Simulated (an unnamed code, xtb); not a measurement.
One start relaxed at several levels (xtb for GFN2-xTB, else the unnamed code in def2-TZVPD with def2 ECPs; no orbitals frozen; the unnamed code runs restricted): [BaH3]−, start shape: T-shaped.

```xyz
4

Ba     0.0338    -0.4709     0.4322
H      0.8251     1.2064     2.1978
H     -0.7575    -2.1482    -1.3333
H     -0.1014     1.4128    -1.2968
```
Charge -1, spin multiplicity 1.

Saddle points are followed down their imaginary modes. Bonds are judged by distance (1.2 times the sum of covalent radii, 1.32 for bridging hydrogen, 1.5 where pieces are held stiffly; atoms across a flat four-ring of two O, N, S or halogen bridges, and doubly bridged s-block atoms, are not joined).

```csv
level,first stationary point,lowering from it (kcal/mol),final structure,point group,Ba–H bonds (Å),lowest mode (cm⁻¹),"rough cost (core-s, shared machine)"
GFN2-xTB,"first-order saddle, 133i cm⁻¹",0.2,"same bonds, pyramidal, angles summing to 346°",C3v,2.123,188,-
HF,minimum,0.0,"same bonds, trigonal planar",D3h,2.531,225,3
r2SCAN0,minimum,0.0,"same bonds, trigonal planar",D3h,2.459,182,20
MP2,minimum,0.0,"same bonds, trigonal planar",D3h,2.478,209,7
CCSD(T),minimum,0.0,"same bonds, trigonal planar",D3h,[?],[?],60
```

Q: Estimate the withheld CCSD(T) entries.

A: 
- CCSD(T), Ba–H bonds (Å): 2.490 to 2.491
- CCSD(T), lowest mode (cm⁻¹): 208

CCSD(T): Frozen orbitals beyond the core potentials: 0.
